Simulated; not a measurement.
Reactions of `C=C[CH2][GaH2]`.

Isolated molecules relaxed with PBE0-D4/def2-TZVP; ΔE leaves out vibrations. CBS: MP2 limit from def2 TZ/QZ plus the TZ coupled-cluster correction, frozen cores. This one scheme is used for every species. Functionals use def2-TZVPP. B3LYP here is the variant with VWN-RPA as its local correlation; programs differ in this. Triplets are unrestricted, without spin–orbit coupling. For Ga, Se outer-core shells are correlated without core-valence functions, which leaves a few kJ/mol of doubt a bond. Scalar relativity is left out up to krypton. One conformer a species, not always the lowest.

| reaction | PBE0-D4 (kJ/mol) | B3LYP-D4 (kJ/mol) |
| --- | --- | --- |
| `C=C[CH2][GaH2]` → `C=[CH][GaH2]` + `[CH2]` (triplet) | 449 | 434 |
| `C=C[CH2][GaH2]` + `C[SeH]` → `C[Se][GaH2]` + `C=CC` | -117 | -125 |
| `C=C[CH2][GaH2]` + PH₃ → `[PH2][GaH2]` + `C=CC` | -55 | -59 |
| `C=C[CH2][GaH2]` + `[CH3][Al]([SiH3])[Cl]` → `C=C[CH2][GaH][Cl]` + `[CH3][AlH][SiH3]` | 48 | 40 |
| `C=C[CH2][GaH2]` + `O=CO` → `C=COC=O` + `[CH3][GaH2]` | 56 | 43 |
| `C=C[CH2][GaH2]` + H₂O → `O[CH2][GaH2]` + `C=C` | 103 | 87 |

Q: Give the CCSD(T)/CBS values in the same order. (Best estimate.)

A: The calculation gave: 447, -116, -49, 50, 57, 104 kJ/mol.

Largest T1 diagnostic: 0.016, for `O=CO`.

Wall-clock times of runs on species here (3 to 11 atoms): PBE0-D4/def2-TZVPP single point (17 runs), 0.2 to 4.7 s each; PBE0-D4/def2-TZVP vibrational analysis (17 runs), 0.8 s to 3.9 min each. They ran on 2 to 4 threads of various AMD EPYC, Arm Neoverse and Intel Xeon processors (where recorded). Some hosts were shared, so the times are rough. The program was a development build.
